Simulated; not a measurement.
Input:

Input:
```yaml
crystal:
  periodic: [false, false, false]
  atoms:
    - {symbol: Y, position_ang: [-0.02699255, 0.41105330, 0.05011275]}
    - {symbol: O, position_ang: [1.44550340, -0.09941754, -1.16405600]}
    - {symbol: H, position_ang: [2.05644012, 0.52170234, -1.58144367]}
    - {symbol: O, position_ang: [-1.43425506, -0.55948344, 1.03968249]}
    - {symbol: H, position_ang: [-2.09365755, -0.14603217, 1.61170123]}
basis:
  gaussian:
    orbitals: def2-TZVP
hamiltonian:
  xc: b3lyp
  dispersion: d3bj
magnetization: {spin_polarized: true, initial_magnetization: 1}
relax: {f_tol: 0.002, max_steps: 150}
```

Which total energy does the run end on?

-190.16594 Eh (B3LYP-D3(BJ)/def2-TZVP). The basis has 114 functions.
